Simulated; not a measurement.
A nudged elastic band was laid between two geometries of GeH4S2Si (8 atoms, charge 0, multiplicity 1).

All numbers below come from an electronic-structure code, RKS CAM-B3LYP-D4/def2-SVP.

```yaml
movable_images: 9
climbing_image: yes
spring: 5.0 eV/Å²
optimiser: quadratic models (default)
start_path: through a guess of the saddle point
force_threshold: 0.05 eV/Å
iteration_limit: 60
end_points: relaxed
```

First end point:

```xyz
8
Properties=species:S:1:pos:R:3
Si -0.687 1.060 -0.498
Ge 0.105 -0.982 0.405
S 1.937 -0.785 1.628
S 2.070 -1.626 -0.381
H -1.451 0.789 -1.744
H -1.572 1.729 0.492
H 0.514 1.883 -0.779
H -0.824 -2.125 0.821
```

Last end point:

```xyz
8
Properties=species:S:1:pos:R:3
Si -0.737 1.142 -0.554
Ge -0.897 -1.247 0.066
S 1.274 -1.030 1.332
S 1.330 -1.631 -0.681
H -0.871 1.245 -2.038
H -1.824 1.974 0.048
H 0.575 1.734 -0.160
H 1.242 -2.245 1.932
```

Q: What changes between the two ends?

A: Bonds broken: Ge2–H8. Bonds formed: S3–H8.

Q: Give the energies along the band, and the barrier.

A: It converged. The highest image is number 5 of 0 to 10, 31.8 kcal/mol above the first end and 23.4 kcal/mol above the last; the last end lies 8.4 kcal/mol above the first. A vibrational analysis at the climbing image gives one clearly imaginary mode, 920i cm⁻¹: a first-order saddle point. The orbitals stay closed-shell, which can raise the energy where a bond breaks towards radicals; this wasn't checked here.

```csv
image,path coordinate (Å),energy (kcal/mol),Ge2–H8 (Å),S3–H8 (Å)
0,0.00,0.0,1.53,3.17
1,0.35,0.7,1.53,3.14
2,0.70,4.1,1.52,2.96
3,1.05,13.3,1.52,2.62
4,1.40,25.3,1.55,2.25
5,1.75,31.8,1.65,1.85
6,2.30,19.3,2.19,1.39
7,2.86,12.1,2.69,1.35
8,3.41,9.1,2.98,1.35
9,3.97,8.6,3.00,1.36
10,4.52,8.4,3.01,1.36
```

Q: What is the geometry of the highest image?

A: 
```xyz
8
Properties=species:S:1:pos:R:3
Si -0.673 0.992 -0.570
Ge -0.275 -1.361 -0.160
S 1.441 -0.775 1.530
S 1.989 -1.522 -0.326
H -1.406 1.170 -1.855
H -1.517 1.541 0.527
H 0.643 1.679 -0.628
H -0.110 -1.781 1.427
```

Q: What are the harmonic wavenumbers there?

A: 920i, 84, 116, 155, 290, 336, 364, 505, 522, 543, 792, 882, 939, 960, 1682, 2238, 2247, 2274 cm⁻¹.

The run took 6.5 min on 2 threads of Intel(R) Xeon(R) Platinum 8488C (Sapphire Rapids), with other jobs on the host, peak memory 0.35 GiB.
